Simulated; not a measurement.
Results of a calculation; reference values are marked as such.
Problem. Code: a radial shooting solver on a logarithmic mesh with Libxc functionals. Model: non-relativistic Kohn-Sham, LDA (Slater exchange, Perdew-Wang correlation), spin-polarised, spherical densities, point nucleus; open shells are filled with parallel spins first (spin-orbit coupling, left out, can overturn this in heavy ions). Response by self-consistent Sternheimer equations with the Hartree and adiabatic LDA kernel. For heavy and open-shell atoms this level of theory can miss by tens of per cent. Rank Nd3+, Cm+, Al, Ru, Mo, Ge+, Tm2+, Pm, Rh, Po+ (NIST ground configurations) by static dipole polarisability, largest first.

Solution. Pm 219.6, Cm+ 110.9, Mo 77.23, Al 65.71, Ru 63.45, Rh 59.14, Po+ 28.01, Ge+ 18.71, Nd3+ 6.967, Tm2+ 6.740 bohr^3.

Run times: 10 timed runs behind this took 0.53 to 6.3 s of wall time each (median 1.5 s), on one thread (processor not recorded).
